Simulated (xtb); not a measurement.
xtb input (GFN1-xTB):

```bash
xtb mol.xyz --gfn 1 --sp --chrg 1 --uhf 0
```
mol.xyz:
```
3

N     -0.00000000    -0.00000000    -0.90472069
P      0.00000000     0.00000000     0.55016401
H     -0.00000000    -0.00000000    -1.91941528
```

Output:

```
           -------------------------------------------------
          |                Calculation Setup                |
           -------------------------------------------------

           -------------------------------------------------
          |                 G F N 1 - x T B                 |
           -------------------------------------------------

        Reference                      10.1021/acs.jctc.7b00118
      * Hamiltonian:
        H0-scaling (s, p, d)           1.850000    2.250000    2.000000
        zeta-weighting                 0.000000
      * Dispersion:
        s8                             2.400000
        a1                             0.630000
        a2                             5.000000
        s9                             0.000000
      * Repulsion:
        kExp                           1.500000
        rExp                           1.000000
      * Coulomb:
        alpha                          2.000000
        third order                    atomic
        anisotropic                    false
      * Halogen bond correction:
        rad-scale                      1.300000
        damping                        0.440000

          ...................................................
          :                      SETUP                      :
          :.................................................:
          :  # basis functions                  16          :
          :  # atomic orbitals                  15          :
          :  # shells                            7          :
          :  # electrons                        10          :
          :  # halogen bonds                     0          :
          :  max. iterations                   250          :
          :  Hamiltonian                  GFN1-xTB          :
          :  restarted?                      false          :
          :  GBSA solvation                  false          :
          :  PC potential                    false          :
          :  electronic temp.          300.0000000     K    :
          :  accuracy                    1.0000000          :
          :  -> integral cutoff          0.2500000E+02      :
          :  -> integral neglect         0.1000000E-07      :
          :  -> SCF convergence          0.1000000E-05 Eh   :
          :  -> wf. convergence          0.2000000E-04 e    :
          :  Broyden damping             0.4000000          :
          :  net charge                          1          :
          :  unpaired electrons                  0          :
          ...................................................

 iter      E             dE          RMSdq      gap      omega  full diag
   1     -5.8354812 -0.583548E+01  0.456E+00    4.22       0.0  T
   2     -5.8049208  0.305604E-01  0.533E+00    4.69       1.0  T
   3     -5.8311099 -0.261891E-01  0.416E+00    4.53       1.0  T
   4     -5.8440098 -0.129000E-01  0.181E-01    4.37       1.0  T
   5     -5.8439886  0.212197E-04  0.144E-01    4.37       1.0  T
   6     -5.8440483 -0.596968E-04  0.650E-02    4.35       1.0  T
   7     -5.8440623 -0.139620E-04  0.112E-02    4.36       5.1  T
   8     -5.8440628 -0.498809E-06  0.405E-04    4.36     142.6  T
   9     -5.8440628 -0.602999E-09  0.280E-06    4.36   20613.5  T
  10     -5.8440628 -0.115463E-13  0.139E-06    4.36   41479.1  T

   *** convergence criteria satisfied after 10 iterations ***

         #    Occupation            Energy/Eh            Energy/eV
      -------------------------------------------------------------
         1        2.0000           -1.2158421             -33.0847
         2        2.0000           -1.0779907             -29.3336
         3        2.0000           -0.9071058             -24.6836
         4        2.0000           -0.8751706             -23.8146
         5        2.0000           -0.8751706             -23.8146 (HOMO)
         6                         -0.7149649             -19.4552 (LUMO)
         7                         -0.7149649             -19.4552
         8                         -0.5760243             -15.6744
         9                         -0.5013933             -13.6436
        10                         -0.5013933             -13.6436
       ...                                ...                  ...
        15                          1.2279173              33.4133
      -------------------------------------------------------------
                  HL-Gap            0.1602057 Eh            4.3594 eV
             Fermi-level           -0.7950677 Eh          -21.6349 eV

 SCC (total)                   0 d,  0 h,  0 min,  0.003 sec
 SCC setup                      ...        0 min,  0.000 sec (  4.392%)
 Dispersion                     ...        0 min,  0.000 sec (  1.901%)
 classical contributions        ...        0 min,  0.000 sec (  1.201%)
 integral evaluation            ...        0 min,  0.001 sec ( 23.060%)
 iterations                     ...        0 min,  0.001 sec ( 41.017%)
 molecular gradient             ...        0 min,  0.001 sec ( 22.664%)
 printout                       ...        0 min,  0.000 sec (  5.271%)

         :::::::::::::::::::::::::::::::::::::::::::::::::::::
         ::                     SUMMARY                     ::
         :::::::::::::::::::::::::::::::::::::::::::::::::::::
         :: total energy              -5.764176011729 Eh    ::
         :: gradient norm              0.054628081375 Eh/a0 ::
         :: HOMO-LUMO gap              4.359418904318 eV    ::
         ::.................................................::
         :: SCC energy                -5.844062783634 Eh    ::
         :: -> electrostatic           0.182679787883 Eh    ::
         :: repulsion energy           0.080375402179 Eh    ::
         :: dispersion energy         -0.000488630275 Eh    ::
         :: halogen bond corr.         0.000000000000 Eh    ::
         :: add. restraining           0.000000000000 Eh    ::
         :: total charge               1.000000000000 e     ::
         :::::::::::::::::::::::::::::::::::::::::::::::::::::

           -------------------------------------------------
          |                Property Printout                |
           -------------------------------------------------

    * Orbital Energies and Occupations

         #    Occupation            Energy/Eh            Energy/eV
      -------------------------------------------------------------
         1        2.0000           -1.2158421             -33.0847
         2        2.0000           -1.0779907             -29.3336
         3        2.0000           -0.9071058             -24.6836
         4        2.0000           -0.8751706             -23.8146
         5        2.0000           -0.8751706             -23.8146 (HOMO)
         6                         -0.7149649             -19.4552 (LUMO)
         7                         -0.7149649             -19.4552
         8                         -0.5760243             -15.6744
         9                         -0.5013933             -13.6436
        10                         -0.5013933             -13.6436
        11                         -0.4090494             -11.1308
        12                         -0.3237488              -8.8097
        13                         -0.3237488              -8.8097
        14                          0.0307777               0.8375
        15                          1.2279173              33.4133
      -------------------------------------------------------------
                  HL-Gap            0.1602057 Eh            4.3594 eV
             Fermi-level           -0.7950677 Eh          -21.6349 eV

  Mulliken/CM5 charges         n(s)   n(p)   n(d)
     1N     0.10052 -0.15514   1.423  3.476  0.000
     2P     0.50511  0.57342   1.872  2.354  0.268
Note: The following floating-point exceptions are signalling: IEEE_DENORMAL
normal termination of xtb
     3H     0.39437  0.58172   0.606  0.000  0.000

Wiberg/Mayer (AO) data.
largest (>0.10) Wiberg bond orders for each atom

 ---------------------------------------------------------------------------
     #   Z sym  total        # sym  WBO       # sym  WBO       # sym  WBO
 ---------------------------------------------------------------------------
     1   7 N    3.714 --     2 P    2.927     3 H    0.787
     2  15 P    2.979 --     1 N    2.927
     3   1 H    0.839 --     1 N    0.787
 ---------------------------------------------------------------------------

Topologies differ in total number of bonds
Writing topology from bond orders to xtbtopo.mol

 dipole moment from electron density (au)
     X       Y       Z
  -0.0000  -0.0000  -0.2543  total (Debye):    0.646

           -------------------------------------------------
          | TOTAL ENERGY               -5.764176011729 Eh   |
          | GRADIENT NORM               0.054628081375 Eh/α |
          | HOMO-LUMO GAP               4.359418904318 eV   |
           -------------------------------------------------

------------------------------------------------------------------------
------------------------------------------------------------------------
 total:
 SCF:
```
